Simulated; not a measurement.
Reactions of BFH4N2 (`NB(N)F`).

Program: an electronic-structure code. Geometries: PBE0-D4/def2-TZVP. ΔE: electronic, gas phase. CBS: MP2 limit from def2 TZ/QZ plus the TZ coupled-cluster correction, frozen cores. This one scheme is used for every species. Functionals use def2-TZVPP. def2 core potentials past Kr. For Ga, Mo, Sb, Se, Sn outer-core shells are correlated without core-valence functions, which leaves a few kJ/mol of doubt a bond. Scalar relativity is left out up to krypton. Each species was taken in one conformer, which may not be the lowest.

```tsv
reaction	ωB97M-V (kJ/mol)	CCSD/CBS(def2) (kJ/mol)	ωB97X-V (kJ/mol)	HF/CBS(def2) (kJ/mol)
`NB(N)F` + `CSC(F)[SiH3]` → `NB(F)[SiH3]` + `CSC(N)F`	124	127	116	132
`NB(N)F` + `O[SiH3]` → `NB(N)O[SiH3]` + H–F	27	21	27	34
`NB(N)F` + H₂S → `NB(N)S` + H–F	87	82	86	110
`NB(N)F` + `[CH3][SnH2][GaH2]` → `[CH3][SnH2][B](N)F` + `[NH2][GaH2]`	97	95	92	115
`NB(N)F` + `[SH][Al]([SH])[Cl]` → `NB(F)S` + `[NH2][Al]([SH])[Cl]`	54	55	52	59
`NB(N)F` + `[CH3][Mo]([CH3])(=[O])=[O]` → `CB(N)F` + `[CH3][Mo]([NH2])(=[O])=[O]`	-16	-12	-18	-7
`NB(N)F` + `[AlH2][AlH][SeH]` → `N[B](N)[AlH2]` + `[F][AlH][SeH]`	-19	-12	-12	6
`NB(N)F` + `[SiH3]C[O][SbH2]` → `NB(F)[SiH3]` + `NC[O][SbH2]`	122	125	115	134
`NB(N)F` + `CCSC` → `CSCB(N)F` + CH₃NH₂	121	124	119	129
`NB(N)F` + HCl → `NB(N)Cl` + H–F	48	45	48	65
```

(1) Give the CCSD(T)/CBS values in the same order. (Estimate.)

Largest T1 diagnostic: 0.025, for `[CH3][Mo]([CH3])(=[O])=[O]`, so its coupled-cluster energy is less sure.

Results:

(1) The program gave: 124, 19, 78, 91, 53, -15, -15, 122, 123, 42 kJ/mol.

Wall times of runs on species here (2 to 13 atoms): PBE0-D4/def2-TZVPP single point (28 runs), 0.15 to 8.5 s each on 2 to 4 threads, plus one NVIDIA H100 GPU for one of the runs; PBE0-D4/def2-TZVP vibrational analysis (23 runs), 1.2 s to 4.2 min each on 2 to 4 threads. They ran on various AMD EPYC, Arm Neoverse and Intel Xeon processors (where recorded). Some hosts and some GPUs were shared with other jobs. The program was a development build.
